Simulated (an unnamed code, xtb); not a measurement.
Final energies of H8NSi3 (drawn as [SiH2]N([SiH3])[SiH3]), multiplicity 2 in kcal/mol relative to the start "bond Si1-H5 stretched by 0.9 A", each level at its own relaxed geometry (xtb for GFN2-xTB, else the unnamed code in def2-TZVP; the unnamed code runs unrestricted). Saddle points were followed down their imaginary modes. A star marks a level that ends at another structure (bonds, symmetry or shape) than PBE0. An optimiser finds the nearest stationary point, so a lower structure may exist.

GFN2-xTB has no spin polarisation.

The structure taken as zero, at PBE0/def2-TZVP:

```xyz
12

Si    -1.4339     1.0787    -0.7133
N     -0.0956     0.1383    -0.1286
Si    -0.1459    -1.5982    -0.2567
Si     1.3186     0.9224     0.5150
H     -2.5797     0.1416    -0.9144
H     -1.7986     2.1404     0.2707
H     -0.5405    -2.0098    -1.6290
H     -1.1112    -2.1848     0.7089
H      1.2178    -2.1107     0.0430
H      1.5838     0.4718     1.9067
H      1.0654     2.3866     0.5050
H      2.5202     0.6242    -0.3075
```
Charge 0, spin multiplicity 2.

Some of these ends are very flat (a mode under 20 cm⁻¹), so their symmetry is not resolved and earns no star.

```
start                                                                                                                        ends at PBE0 as  GFN2-xTB   PBE  PBE0
---------------------------------  ---------------------------------------------------------------------------------------------------------  --------  ----  ----
positions of N2 and Si4 exchanged  lost Si–N, N–Si, Si–H, Si–H …; formed Si–Si, N–H, N–H, N–H … (bonds: 3 H–N, 5 H–Si, 1 N–Si, 2 Si–Si) (C1)     80.8*  35.2  40.7
bond Si1-H5 stretched by 0.9 A                                                                                               same bonds (C1)       0.0   0.0   0.0
```

* positions of N2 and Si4 exchanged, GFN2-xTB: complex of H5Si3 + H3N (closest contact N···Si 2.9 Å) (C1).
